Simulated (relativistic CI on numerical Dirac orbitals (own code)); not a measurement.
## One change at a time: At18+

Base calculation: Dirac-Coulomb-Breit CI, orbitals from a KLI potential per configuration, model QED, unscaled Slater integrals.

Configurations in the expansion (outside the closed core [Kr] 4d10): 4f¹⁴5s²5p⁵, 4f¹⁴5s5p⁶, 4f¹⁴5s²5p⁴5d, 4f¹⁴5s5p⁵5d, 4f¹³5s²5p⁶, 4f¹⁴5s²5p⁴5f, 4f¹⁴5s5p⁵5f, 4f¹⁴5s²5p⁴5g, 4f¹⁴5s²5p⁴6s, 4f¹⁴5p⁶5d, 4f¹⁴5s5p⁴5d², 4f¹³5s²5p⁵5d, 4f¹⁴5p⁵5d², 4f¹⁴5p⁴5d³, 4f¹³5p⁶5d², 4f¹⁴5p⁴5d²5f. Double excitations out of closed p, d and f shells are left out; levels of such configurations are missing from the list, as are those of other unlisted configurations, and high levels can miss mixing partners. These lack a partner that the ground configuration has and come out too high: 4f¹⁴5s²5p⁴5g, 4f¹⁴5s²5p⁴6s, 4f¹³5s²5p⁵5d.

Variants: (1) one mean potential for all configurations. Shifts of the energy above 4f¹⁴5s²5p⁵ ²P°3/2, in cm⁻¹, for the lowest level and the first level of each name with at least 55 % of one term (blank where a level changes its place among those of its configuration and J or its character, or is not in the variant):

```csv
Level,Base,Δ(1)
4f¹⁴5s²5p⁵ ²P°3/2,0,0
4f¹⁴5s²5p⁵ ²P°1/2,292396,-171
4f¹⁴5s²5p⁴5d ²D3/2,664300,-464
4f¹⁴5s²5p⁴5d ⁴F9/2,666400,-419
4f¹⁴5s²5p⁴5d ⁴D1/2,879479,-289
4f¹⁴5s²5p⁴5d ²G7/2,924038,-325
4f¹⁴5s²5p⁴5d ²G9/2,969753,-303
4f¹³5s²5p⁶ ²F°7/2,1001513,+18840
4f¹³5s²5p⁶ ²F°5/2,1053210,+19947
4f¹⁴5s5p⁵5d ⁴P°1/2,1329086,-298
4f¹⁴5s²5p⁴6s ⁴P5/2,1337980,-313
4f¹⁴5s5p⁵5d ⁴F°7/2,1344765,-437
4f¹⁴5s²5p⁴6s ²P3/2,1349152,-128
4f¹⁴5s5p⁵5d ⁴F°9/2,1368806,-379
```

At this charge energies of transitions that change n are usually good to better than 1 %, and those within a shell (Δn = 0) to a few per cent.

Ionisation energy from the two ground configurations alone: base 463.997 eV. The NIST ASD value (theoretical) is 481 eV. The gap of more than 2 % comes from missing correlation, or from a tabulated value that is itself an estimate.

LS names give the leading component of a level, which can be under half, so a name can repeat, a term be missing and a line seem to break the LS rules.

Time and hardware: of two timed runs behind this, the shorter needed 1.5 s of wall time and the longer 2.3 s, on one thread of Arm Neoverse V1. The hosts were shared with other jobs.
